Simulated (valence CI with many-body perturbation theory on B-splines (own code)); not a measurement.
**Cf⁶⁵⁺: E2, M1 decay**

Method: configuration interaction combined with many-body perturbation theory (CI+MBPT): five valence electrons over a frozen Dirac-Fock core [Ar] 3d10, radial functions for each j: 9 s, 9 p, 8 d, 6 f, 3 g, 1 h, with the one-electron correlation potential Σ1, the two-electron term Σ2, the three-electron term Σ3, Breit, model QED; selected CI, second order for the rest (own B-spline code, finite nucleus).

No measured spectrum was set against this ion. As an estimate, large intervals hold to a few tenths of a per cent, small ones and those within an open d or f shell to about a per cent. Among the levels kept, up to 520 cm⁻¹ of a level comes from second order outside the variational space, and about a tenth of that is noise between levels of different J, which matters for small intervals.

Lines 1 to 15 of 15 in falling wavelength, among levels below 1050.2 eV, chosen from the decays that carry over 1 % of a level's rate. Wavelengths and rates use the calculated energies. Electric multipoles are in the length gauge, E1 and E2 with the static RPA response of the core. S is in atomic units (e²a₀⁴ for E2 and M2, e²a₀⁶ for E3), for M1 in squared Bohr magnetons. Weak lines are less certain than strong ones. Lines between different terms over intervals too small for the method are left out, as are lines whose strength nearly cancels.

Levels are named by their leading jj configuration (3d3/2^4 stands for four electrons in 3d with j = 3/2), which in mixed levels can hold well under half, so a name can repeat and another be missing. Letters in brackets count levels of one name in rising energy.

```
λ vac (Å)                               Upper                           Lower  Type   A (s⁻¹)  S (a.u.)
    141.2      (4s^2 4p1/2 4p3/2 4d5/2) J=9/2  (4s^2 4p1/2 4p3/2 4d3/2) J=7/2    M1  3.91e+06  4.09e+00
    29.80  (4s^2 4p1/2 4p3/2 4d5/2) J=7/2 [a]      (4s^2 4p1/2^2 4d5/2) J=5/2    M1  4.08e+08  3.20e+00
    29.17      (4s^2 4p1/2 4p3/2 4d5/2) J=9/2      (4s^2 4p1/2^2 4d5/2) J=5/2    E2  5.02e+07  9.47e-03
    28.90  (4s^2 4p1/2 4p3/2 4d3/2) J=1/2 [a]      (4s^2 4p1/2^2 4d3/2) J=3/2    M1  4.46e+08  7.98e-01
    28.87          (4s^2 4p1/2 4p3/2^2) J=3/2      (4s^2 4p1/2^2 4p3/2) J=3/2    M1  7.04e+08  2.51e+00
    28.87          (4s^2 4p1/2 4p3/2^2) J=3/2      (4s^2 4p1/2^2 4p3/2) J=3/2    E2  2.80e+07  2.01e-03
    28.78                (4s^2 4p3/2^3) J=3/2      (4s^2 4p1/2 4p3/2^2) J=1/2    M1  1.76e+08  6.20e-01
    28.36          (4s^2 4p1/2 4p3/2^2) J=5/2      (4s^2 4p1/2^2 4p3/2) J=3/2    M1  1.19e+08  6.03e-01
    28.36          (4s^2 4p1/2 4p3/2^2) J=5/2      (4s^2 4p1/2^2 4p3/2) J=3/2    E2  1.02e+08  1.00e-02
    28.10                (4s^2 4p3/2^3) J=3/2      (4s^2 4p1/2 4p3/2^2) J=5/2    M1  1.87e+08  6.16e-01
    28.10                (4s^2 4p3/2^3) J=3/2      (4s^2 4p1/2 4p3/2^2) J=5/2    E2  1.64e+08  1.03e-02
    27.70          (4s^2 4p1/2 4p3/2^2) J=1/2      (4s^2 4p1/2^2 4p3/2) J=3/2    M1  3.81e+08  6.01e-01
    27.70          (4s^2 4p1/2 4p3/2^2) J=1/2      (4s^2 4p1/2^2 4p3/2) J=3/2    E2  8.12e+07  2.37e-03
    27.62                (4s^2 4p3/2^3) J=3/2      (4s^2 4p1/2 4p3/2^2) J=3/2    M1  7.59e+08  2.37e+00
    14.66      (4s 4p1/2^2 4p3/2 4d3/2) J=7/2      (4s^2 4p1/2^2 4p3/2) J=3/2    E2  1.42e+09  6.87e-03
```

The run behind this took 3.5 min of wall time on one thread of Arm Neoverse V2. The host was shared with other jobs.
